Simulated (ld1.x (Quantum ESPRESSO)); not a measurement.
## PBE ultrasoft dataset for krypton (Kr), scalar-relativistic all-electron reference.

```
Element                 : Kr (Z = 36)
Generator               : ld1.x (Quantum ESPRESSO) 7.5
Type                    : ultrasoft
Functional              : PBE
Relativity              : scalar-relativistic
Frozen core             : [Ne]
Valence charge          : 26
Reference configuration : 3s2 3p6 3d10 4s2 4p6
Partial waves           : 3s (bound): rcut 0.70, rcutus 0.80 bohr; 4s (bound): rcut 0.70, rcutus 0.80 bohr; 3p (bound): rcut 0.75, rcutus 0.95 bohr; 4p (bound): rcut 0.75, rcutus 0.95 bohr; 3d (bound): rcut 0.40, rcutus 0.50 bohr; 3d channel at -5.65 Ry: rcut 0.40, rcutus 0.50 bohr
Local potential         : all-electron potential smoothed inside 0.65 bohr (lloc = -1)
Core correction         : none
Augmentation charge     : built from norm-conserving waves at rcut, not smoothed further
```

All-electron outer shells of the reference configuration (PBE, scalar-relativistic, ld1.x):

```json
{"shell": "2s", "level (eV)": "-1864.47", "outermost node (bohr)": "0.06", "outermost maximum (bohr)": "0.15"}
{"shell": "2p", "level (eV)": "-1648.47", "outermost node (bohr)": "–", "outermost maximum (bohr)": "0.12"}
{"shell": "3s", "level (eV)": "-263.97", "outermost node (bohr)": "0.22", "outermost maximum (bohr)": "0.47"}
{"shell": "3p", "level (eV)": "-195.19", "outermost node (bohr)": "0.20", "outermost maximum (bohr)": "0.46"}
{"shell": "3d", "level (eV)": "-81.40", "outermost node (bohr)": "–", "outermost maximum (bohr)": "0.41"}
{"shell": "4s", "level (eV)": "-23.05", "outermost node (bohr)": "0.64", "outermost maximum (bohr)": "1.34"}
{"shell": "4p", "level (eV)": "-9.25", "outermost node (bohr)": "0.67", "outermost maximum (bohr)": "1.55"}
```

Question: Does this generation succeed?

Answer: No. ld1.x (Quantum ESPRESSO) 7.5 stopped with "compute_chi: chi too large beyond r_c": the function χ = (ε − T − V_loc)φ does not vanish beyond the cutoff radius.

Timing: the calculation behind this lasted 0.45 s of wall time on one thread (processor not recorded).
